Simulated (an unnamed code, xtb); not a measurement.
Relative energy of two structures of C5H9B

We compare a, `B[C@@H](C)CC#C`, a singlet, with b, a singlet given by its coordinates. Both are isolated molecules in the gas phase, relaxed with PBE0-D3(BJ)/def2-SVP; the shapes shown needn't be the lowest conformers.

a (Å):

```xyz
15

C     0.5406   -1.0393    0.2556
C     1.0864   -0.3848   -1.0100
C     1.1275   -0.4300    1.5409
C     0.6956    0.9468    1.7533
C     0.3154    2.0876    1.9018
B    -0.9944   -1.3078    0.2997
H    -1.6170   -1.4742   -0.7254
H    -1.5595   -1.4648    1.3591
H     0.8528   -2.1155    0.2471
H     2.1865   -0.4342   -1.0540
H     0.6865   -0.8658   -1.9145
H     0.8052    0.6792   -1.0451
H     2.2315   -0.4545    1.5110
H     0.8251   -1.0328    2.4133
H    -0.0163    3.0991    2.0447
```

b (Å):

```xyz
15

C    -1.3019    1.5824   -1.1717
C    -0.4388    0.4551   -1.7256
C    -0.3965   -0.6474   -0.6517
C    -0.3149    0.0277    0.6358
C    -0.2730    0.7185    1.6426
B    -0.7301    2.1400    0.2230
H     0.3740    2.6528    0.1860
H    -1.5415    2.6389    0.9819
H    -1.3271    2.4371   -1.8704
H    -2.3455    1.2354   -1.0724
H    -0.7993    0.0360   -2.6794
H     0.5877    0.8184   -1.8974
H     0.4513   -1.3395   -0.7775
H    -1.3188   -1.2518   -0.6742
H    -0.1695    1.1564    2.6195
```

Close contacts (Å): C1–C2 1.52, C1–B6 1.61, C2–C3 1.54, C3–C4 1.46, C4–C5 1.22, C5–B6 2.06, C1–H9 1.10, C1–H10 1.10, C2–H11 1.10, C2–H12 1.10, C3–H13 1.10, C3–H14 1.10, C5–H15 1.08, B6–H7 1.22, B6–H8 1.22.

Question: Which of the two would you expect CCSD(T)/def2-SVP + ΔMP2/def2-TZVPP electronic energies to favour?

Answer: Structure b; the calculation gives E(b) − E(a) = −16.2 kJ/mol.

The same difference at several levels:

| level | geometry | E(b) − E(a) (kJ/mol) | departure from the last row (kJ/mol) | job, with rough time for the two |
| --- | --- | --- | --- | --- |
| GFN2-xTB | GFN2-xTB | −13.6 | +2.6 | optimisation |
| HF/STO-3G | GFN2-xTB | −10.6 | +5.6 | single point, 2 s |
| r2SCAN-D4/def2-SVP | GFN2-xTB | −29.3 | −13.1 | single point, 11 s |
| PBE0-D3(BJ)/def2-SVP | PBE0-D3(BJ)/def2-SVP | −30.2 | −13.9 | optimisation, 3.7 min |
| HF/def2-SVP | PBE0-D3(BJ)/def2-SVP | +26.7 | +42.9 | part of the CCSD(T) run |
| MP2/def2-SVP | PBE0-D3(BJ)/def2-SVP | −16.9 | −0.7 | part of the CCSD(T) run |
| CCSD(T)/def2-SVP | PBE0-D3(BJ)/def2-SVP | −10.4 | +5.8 | single point |
| CCSD(T)/def2-SVP + ΔMP2/def2-TZVPP | PBE0-D3(BJ)/def2-SVP | −16.2 |  | single point, 2.4 min |

HF/def2-SVP puts the two in the other order. The largest departure from CCSD(T)/def2-SVP + ΔMP2/def2-TZVPP is that of HF/def2-SVP, 42.9 kJ/mol. The last row adds to CCSD(T) the change of the MP2 difference between the two basis sets, here −5.8 kJ/mol.

With thermal terms from frequencies at re-optimised GFN2-xTB minima (ideal gas, soft modes damped towards free rotors, one conformer each, 298.15 K, 1 atm): on the last row, ΔE + ΔZPE = −10.9, ΔH = −13.4, ΔG = −7.8 kJ/mol.

The correlated steps freeze 6 core orbitals. Mirror images aren't counted in ΔG. Run with the unnamed code, xtb 6.7.1; the last row on 2 threads of AMD EPYC (Zen 3) on a shared host.
